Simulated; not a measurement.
Reactions of `FBBF`.

Isolated molecules relaxed with PBE0-D4/def2-TZVP; ΔE leaves out vibrations. CBS: MP2 limit from def2 TZ/QZ plus the TZ coupled-cluster correction, frozen cores. This one scheme is used for every species. Functionals use def2-TZVPP. def2 core potentials past Kr. For In, Se outer-core shells are correlated without core-valence functions, which leaves a few kJ/mol of doubt a bond. Scalar relativity is left out up to krypton. Each species was taken in one conformer, which may not be the lowest. Close contacts that the SMILES don't draw, and that count in the energies: F···Al 2.04 Å in `[OH][AlH][S]BF`.

```
                                          reaction  CCSD/CBS(def2) (kcal/mol)  PBE0-D4 (kcal/mol)  CCSD(T)/CBS(def2) (kcal/mol)
          `FBBF` + `C#C[SeH]` → `C#C[Se]BF` + `BF`                      -25.9               -26.0                         -26.7
                       `FBBF` + H–F → `FBF` + `BF`                      -47.4               -46.5                         -47.2
                  `FBBF` + H₂Se → `FB[SeH]` + `BF`                      -26.2               -26.2                         -26.9
                       `FBBF` + H₂O → `OBF` + `BF`                      -44.9               -44.6                         -44.9
 `FBBF` + `C[Si](C)(C)O` → `C[Si](C)(C)OBF` + `BF`                      -47.3               -46.0                         -47.3
                   `FBBF` + CH₃NH₂ → `CNBF` + `BF`                      -43.3               -43.1                         -43.5
`FBBF` + `[OH][AlH][SH]` → `[OH][AlH][S]BF` + `BF`                      -30.3               -30.4                         -31.7
      `FBBF` + `[OH][InH2]` → `FB[O][InH2]` + `BF`                      -51.1               -49.2                         -51.3
       `FBBF` + `OC(F)(F)F` → `FBOC(F)(F)F` + `BF`                      -40.3               -38.5                         -40.3
          `FBBF` + `[AlH3]` → `F[BH][AlH2]` + `BF`                        0.9                 0.7                           0.7
```

Largest T1 diagnostic: 0.017, for `[OH][InH2]`.

Wall times of runs on species here (2 to 17 atoms): PBE0-D4/def2-TZVPP single point (22 runs), 0.15 to 9 s each on 2 to 4 threads, plus one NVIDIA H100 GPU for one of the runs; PBE0-D4/def2-TZVP vibrational analysis (21 runs), 0.8 s to 3.1 min each on 2 to 4 threads, plus one NVIDIA H100 GPU for one of the runs. They ran on various AMD EPYC, Arm Neoverse and Intel Xeon processors (where recorded). Some hosts and some GPUs were shared with other jobs. The program was a development build.
